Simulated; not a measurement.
Species: Cs V. Configuration: [Kr] 4d10 5s1 5p4 (not the ground configuration).

Calculated with a radial shooting solver on a logarithmic mesh with Libxc functionals: scalar-relativistic Kohn-Sham, SOGGA, spin-unpolarised, spherical densities, point nucleus.

Energy parts (eV):
part                      energy
total                 -211675.33
kinetic                223027.94
electron-nucleus      -510102.60
Hartree                 80488.05
exchange-correlation    -5088.72

Orbitals (lengths in bohr, moments of r in powers of bohr):
| orbital | occ. | eigenvalue (eV) | <1/r> |
|---|---|---|---|
| 1s | 2 | -35828.64 | 59.38 |
| 2s | 2 | -5658.533 | 13.64 |
| 2p | 6 | -5081.402 | 13.00 |
| 3s | 2 | -1211.916 | 4.915 |
| 3p | 6 | -1026.198 | 4.667 |
| 3d | 10 | -753.4380 | 4.423 |
| 4s | 2 | -264.6506 | 2.020 |
| 4p | 6 | -205.1719 | 1.858 |
| 4d | 10 | -118.4646 | 1.593 |
| 5s | 1 | -66.6835 | 0.8072 |
| 5p | 4 | -51.4847 | 0.7062 |

The highest occupied level is 5p at -51.485 eV. Summed over all electrons, <r^2> = 32.84 bohr^2, which gives a Langevin (diamagnetic) susceptibility term of -26 x 10^-6 cm^3/mol.

Cost: the calculation behind this needed 0.16 s (wall time) on one thread (processor not recorded).
